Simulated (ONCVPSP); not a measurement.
uranium (U): ONCV pseudisation with LDA (Perdew-Wang 92), non-relativistic reference atom.

- Element: uranium
- Generator: ONCVPSP 4.0.1
- Type: optimised norm-conserving Vanderbilt (ONCV)
- Functional: LDA (Perdew-Wang 92)
- Relativity: non-relativistic
- Frozen core: [Xe] 4f14
- Valence charge: 24
- Reference configuration: 5d10 5f3 6s2 6p6 6d1 7s2
- Partial waves: 6s+7s: rc 3.20 bohr, ncon 4, nbas 7, qcut 4.6 1/bohr, 2 projectors; 6p: rc 2.45 bohr, ncon 5, nbas 9, qcut 5.3 1/bohr, 2 projectors, debl 3 Ha; 5d+6d: rc 1.35 bohr, ncon 5, nbas 9, qcut 13.5 1/bohr, 2 projectors; 5f: rc 1.65 bohr, ncon 4, nbas 9, qcut 9.7 1/bohr, 2 projectors, debl 1.1 Ha
- Local potential: polynomial inside 1.25 bohr (lpopt 4, dvloc0 5 Ha)
- Core correction: none

All-electron outer shells of the reference configuration (LDA (PZ), non-relativistic, ld1.x):

```tsv
shell	level (eV)	outermost node (bohr)	outermost maximum (bohr)
5p	-190.97	0.43	0.74
5d	-105.20	0.43	0.80
6s	-36.07	0.88	1.53
6p	-22.38	0.93	1.70
5f	-9.96	0.43	1.00
6d	-3.90	1.06	2.29
7s	-3.57	2.01	4.02
```

(1) Estimate the cutoffs (Ha) at which the residual kinetic energy of the hardest occupied pseudo-wave falls to 1 and 0.1 mHa per electron.

(2) Does the potential have ghost states?

## Answers

(1) 41 Ha and 66 Ha.

(2) Ghosts flagged at negative energy: s at -0.96 eV; GHOST(+) flagged for p at 143.1 eV. A true bound ghost makes a file unfit for plane-wave use.

Its largest configuration-test error is -3.0 meV (5d10 5f3 6s2 6p6 6d2 7s0). 1 of 4 tests not solved or not reliable.

The ONCVPSP run behind this needed 4.9 s (wall time) on one thread (processor not recorded).
